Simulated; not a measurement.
Ta III, configuration [Xe] 4f14 5d3. Method: scalar-relativistic Kohn-Sham, exchange-only r2SCAN, spin-polarised, spherical densities, finite nucleus; open shells are filled with parallel spins first (spin-orbit coupling, left out, can overturn this in heavy ions); meta-GGA in the generalised Kohn-Sham scheme; Fermi nuclear charge, rms radius 5.3507 fm; computed with a radial shooting solver on a logarithmic mesh with Libxc functionals.

Unscreened Slater integrals over Kohn-Sham orbitals (cm^-1). They are taken over the spin-up orbitals.

integral    value
F0(5d,5d)  100530
F2(5d,5d)   51535
F4(5d,5d)   33683
F0(5d,4f)  130940
F2(5d,4f)   29043
F4(5d,4f)   13536
G1(5d,4f)   12009
G3(5d,4f)  9994.3
G5(5d,4f)  7669.1
F0(5d,5p)  118230
F2(5d,5p)   55762
G1(5d,5p)   65036
G3(5d,5p)   39858
F0(5d,5s)  122770
G2(5d,5s)   40275
F0(4f,4f)  317200
F2(4f,4f)  151660
F4(4f,4f)   95356
F6(4f,4f)   68664
F0(4f,5p)  185440
F2(4f,5p)   59385
G2(4f,5p)   27643
G4(4f,5p)   21833
F0(4f,5s)  210310
G3(4f,5s)   34386
F0(5p,5p)  151910
F2(5p,5p)   81785
F0(5p,5s)  162980
G1(5p,5s)  108520
F0(5s,5s)  177620

Derived for the open shells (J is the average intra-shell exchange parameter used in DFT+U). 5d: Racah B = F2/49 - 5 F4/441 = 669.8 cm^-1, C = 35 F4/441 = 2673 cm^-1, C/B = 3.99, F4/F2 = 0.654, J = (F2 + F4)/14 = 6087 cm^-1.

The calculation behind this needed 0.24 s of wall time on one thread (processor not recorded).
